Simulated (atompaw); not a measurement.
Before and after: PAW (atompaw) potential for thorium

atompaw 4.2.0.5 input, output lines left out:

```
Th 90
GGA-PBE scalarrelativistic loggrid 2001 logderivrange -4 5 226
7 7 6 5 0 0
7 1 0
6 2 1
5 3 1
0 0 0
c
c
c
c
c
c
v
c
c
c
c
v
v
c
c
c
v
c
v
3
3.00 2.40 2.75 1.85
y
1.6
n
n
y
1.45
n
y
5.2
n
custom polynom vanderbiltortho sinc
bessel
3.00
3.00
2.35
3.00
3.00
3.00
2.05
3.00
```

Change: local potential troulliermartins scheme with l = 4 at 0.5 Ry, radius 2.75 bohr.

Cutoffs: the cutoffs (Ry, on a coarse ladder) from which the occupation-weighted sum of valence levels, in a spherical-Bessel basis at the reference potential, stays within 10 and 1 mRy of its value at 400 Ry; they do not see the model core or the augmentation charge, which bear on the density cutoff.

Problem. What does the change do?

Solution. The potential gets neither clearly harder nor softer (25 Ry and 45 Ry → 25 Ry and 45 Ry); both files keep a bound ghost (s); the range in which the p phases agree narrows (upper end at the end of the scan → 1.2); the range in which the d phases agree narrows (upper end at the end of the scan → 3.5).

| quantity | base | changed |
| --- | --- | --- |
| cutoff, loose | 25 Ry | 25 Ry |
| cutoff, tight | 45 Ry | 45 Ry |
| bound ghosts | s | s |
| s: phases at 3.02 bohr within 0.05 rad from the reference energy up to (Ry; the scan ends near 5) | 4.4 | 4.2 |
| p: phases at 3.02 bohr within 0.05 rad from the reference energy up to (Ry; the scan ends near 5) | to the end of the scan | 1.2 |
| d: phases at 3.02 bohr within 0.05 rad from the reference energy up to (Ry; the scan ends near 5) | to the end of the scan | 3.5 |
| f: phases at 3.02 bohr within 0.05 rad from the reference energy up to (Ry; the scan ends near 5) | 1.0 | 1.0 |
| lowest overlap eigenvalue by channel | s 0.27, p 0.69, d 0.96, f 0.73 | s 0.33, p 0.71, d 0.93, f 0.72 |

 A true bound ghost makes a file unfit for plane-wave use even where its test errors are small: the radial tests pick states by their node count and pass the ghost by. The cutoffs see the waves, projectors and local potential, not the compensation charge or the core.

Time and hardware: of two timed runs behind this, the shorter took 21 s of wall time and the longer 23 s, on one thread (processor not recorded).
